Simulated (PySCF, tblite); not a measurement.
Isomers of C6H11OP, one GFN2-xTB conformer each. Single-point energies are computed at PBE0/pcSseg-1 (PySCF, gas phase, no added dispersion term), electronic only.

Question: Rank them by PBE0/pcSseg-1 energy, lowest first (kJ/mol).
A. `[CH2:1]=[CH:2][P@@:3]([CH3:4])(=[O:5])[CH:6]1[CH2:7][CH2:8]1` with C1–C2–P3–C4 -128°, C2–P3–C6–C7 -160°
B. `[CH2:1]=[CH:2][C@@H:3]1[CH2:4][P@H:5](=[O:6])[C@@H:7]1[CH3:8]` with C1–C2–C3–C4 -133°, C2–C3–C4–P5 -143°, C3–C4–P5–O6 138°, C4–P5–C7–C8 100°, C2–C3–C7–P5 142°
C. `[CH3:1][CH2:2][P@:3]1(=[O:4])[CH:5]=[CH:6][CH2:7][CH2:8]1` with C1–C2–P3–O4 58°, C2–P3–C5–C6 -99°, C5–C6–C7–C8 -15°, C6–C7–C8–P3 20°, C2–P3–C8–C7 91°
D. `[CH3:1][CH2:2][C:3]1=[C:4]([CH3:5])[P:6]1[CH2:7][OH:8]` with C1–C2–C3–C4 0°, C4–P6–C7–O8 22°, P6–C7–O8–H 64°
E. `[CH2:1]=[CH:2][C@@H:3]1[C@@H:4]([CH3:5])[CH2:6][P@H:7]1=[O:8]` with C1–C2–C3–C4 129°, C2–C3–C4–C5 94°, C3–C4–C6–P7 20°, C4–C6–P7–O8 -139°, C2–C3–P7–C6 139°
F. `[CH3:1][C:2]1=[CH:3][CH2:4][CH2:5][P@:6]1([CH3:7])=[O:8]` with C2–C3–C4–C5 16°, C3–C4–C5–P6 -22°, C4–C5–P6–C7 -90°, C1–C2–P6–C5 168°
G. `O=[P@]12CC[C@H](CC1)C2`

Answer: G (0.0), F (36.4), C (58.9), A (151.4), E (164.7), B (166.7), D (278.3).

As drawn, the lowest has a P=O bond, which the highest lacks; the highest has a three-membered ring, an O–H bond and a C=C bond outside aromatic rings, which the lowest lacks. Neighbours about 10 kJ/mol apart or less (C=C[C@@H]1[C@@H](C)C[P@H]1=O and C=C[C@@H]1C[P@H](=O)[C@@H]1C) can change places with a better method, another conformer or zero-point energy. GFN2-xTB itself gives, in the same order: 0.0, 82.5, 105.2, 204.7, 167.0, 178.7, 402.1. Both levels put the same isomer lowest; measured from each level's own lowest isomer, the values differ by up to 123.8 kJ/mol (CCC1=C(C)P1CO: 402.1 against 278.3).

Question: Which frontier levels, dipoles and rotational constants go with these structures?

Answer: 
| SMILES | HOMO (eV, PBE0/pcSseg-1) | LUMO (eV) | dipole (D) | A, B, C (MHz) |
| --- | --- | --- | --- | --- |
| O=[P@]12CC[C@H](CC1)C2 | -7.39 | 0.78 | 4.46 | 2798, 1817, 1550 |
| CC1=CCC[P@]1(C)=O | -7.32 | -0.20 | 4.27 | 2054, 1835, 1320 |
| CC[P@]1(=O)C=CCC1 | -7.39 | -0.48 | 4.47 | 2787, 1363, 1254 |
| C=C[P@@](C)(=O)C1CC1 | -7.64 | -0.47 | 3.61 | 2474, 1402, 1173 |
| C=C[C@@H]1[C@@H](C)C[P@H]1=O | -7.52 | 0.00 | 4.24 | 1958, 1717, 1013 |
| C=C[C@@H]1C[P@H](=O)[C@@H]1C | -7.49 | -0.08 | 3.85 | 3718, 1102, 956.3 |
| CCC1=C(C)P1CO | -6.00 | 0.40 | 1.19 | 2231, 1143, 1023 |

Question: What happens when harmonic zero-point energies from GFN2-xTB frequencies are added?

Answer: 
```json
{"SMILES": "O=[P@]12CC[C@H](CC1)C2", "ZPE (kJ/mol)": "421.7", "electronic (kJ/mol)": "0.0", "with ZPE (kJ/mol)": "0.0"}
{"SMILES": "CC1=CCC[P@]1(C)=O", "ZPE (kJ/mol)": "408.2", "electronic (kJ/mol)": "36.4", "with ZPE (kJ/mol)": "23.0"}
{"SMILES": "CC[P@]1(=O)C=CCC1", "ZPE (kJ/mol)": "411.0", "electronic (kJ/mol)": "58.9", "with ZPE (kJ/mol)": "48.3"}
{"SMILES": "C=C[P@@](C)(=O)C1CC1", "ZPE (kJ/mol)": "403.4", "electronic (kJ/mol)": "151.4", "with ZPE (kJ/mol)": "133.1"}
{"SMILES": "C=C[C@@H]1[C@@H](C)C[P@H]1=O", "ZPE (kJ/mol)": "405.6", "electronic (kJ/mol)": "164.7", "with ZPE (kJ/mol)": "148.6"}
{"SMILES": "C=C[C@@H]1C[P@H](=O)[C@@H]1C", "ZPE (kJ/mol)": "406.5", "electronic (kJ/mol)": "166.7", "with ZPE (kJ/mol)": "151.5"}
{"SMILES": "CCC1=C(C)P1CO", "ZPE (kJ/mol)": "405.0", "electronic (kJ/mol)": "278.3", "with ZPE (kJ/mol)": "261.6"}
```

The zero-point energies span 18.3 kJ/mol. The order is unchanged.

Wall-clock times with 19 atoms in the input, where recorded: PBE0/pcSseg-1 NMR shielding in PySCF (7 runs), 33 s to 1.8 min each. They ran on one thread of various Arm Neoverse and Intel Xeon processors (where recorded). The times give a sense of scale. Some hosts were shared, so the times are rough.
